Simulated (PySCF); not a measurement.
GaH₆NO, neutral, multiplicity 1. Atoms are numbered in the order given.

```xyz
9

Ga    -0.4384     0.2882     0.0000
H     -1.1865     0.4091     1.3855
H     -1.1865     0.4091    -1.3855
O      1.3353     0.7839     0.0000
H      1.5333     1.7242     0.0000
N      0.3162    -1.6877     0.0000
H      1.3130    -1.4462     0.0000
H      0.1106    -2.2440    -0.8294
H      0.1106    -2.2440     0.8294
```
Charge 0, spin multiplicity 1.

The structure is a stationary point at ωB97X-D3(BJ)/def2-SVP.

Level of theory: PBE0/pcSseg-1 in PySCF.

GIAO shieldings, no solvent; atoms alike by connectivity are averaged. δ = σ(ref) − σ: ¹H against TMS (σ = 31.56 ppm); ¹⁷O against H2O (σ = 334.2 ppm); ¹⁵N against NH3 (σ = 267.4 ppm), references at their B3LYP-D3(BJ)/def2-TZVP geometries, non-relativistic.

Computed chemical shifts:
| nucleus | atoms | count | δ (ppm) |
|---|---|---|---|
| ¹H | H2, H3 | 2 | 4.93 |
| ¹H | H7, H8, H9 | 3 | 2.49 |
| ¹H | H5 | 1 | -0.43 |
| ¹⁷O | O4 | 1 | 11.5 |
| ¹⁵N | N6 | 1 | 36.7 |
